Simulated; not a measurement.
All-electron atom: Ni4+ in [Ar] 3d6 (the NIST ground configuration). All-electron calculation, scalar-relativistic Kohn-Sham, PBE, spin-polarised, spherical densities, point nucleus; open shells are filled with parallel spins first. Program: a radial shooting solver on a logarithmic mesh with Libxc functionals.

Radial electron density D(r) = 4 pi r^2 rho(r):

r (bohr)  D(r) (e/bohr)   spin D(r)
0.002645          1.279  -0.0000895
0.003417          2.022   -0.000141
0.004413          3.156   -0.000221
0.005747          4.910   -0.000343
0.007423          7.379   -0.000514
0.009666          10.91   -0.000758
0.01249           15.39    -0.00106
0.01626           20.92    -0.00144
0.021             26.57    -0.00182
0.02713           31.36    -0.00215
0.03533           33.91    -0.00233
0.04563           33.10    -0.00214
0.05942           29.70   -0.000627
0.07676           26.99     0.00610
0.09915           28.40      0.0317
0.1291            34.24       0.118
0.1668            38.47       0.343
0.2172            34.47       0.862
0.2805            23.89        1.77
0.3624            16.33        3.03
0.4718            17.25        4.30
0.6095            19.99        4.78
0.7936            16.72        4.10
1.025             9.462        2.68
1.335             3.522        1.25
1.724            0.9278       0.412
2.228            0.1643      0.0849
2.9             0.01565     0.00838
3.747         0.0007214    0.000359

D(r) has 3 maxima, at r = 0.0377, 0.171, 0.619 bohr, and minima at 0.0812, 0.396 bohr, inside which lie 2.10, 10.75 electrons.

Run time: the calculation behind this took 0.18 s of wall time on one thread (processor not recorded).
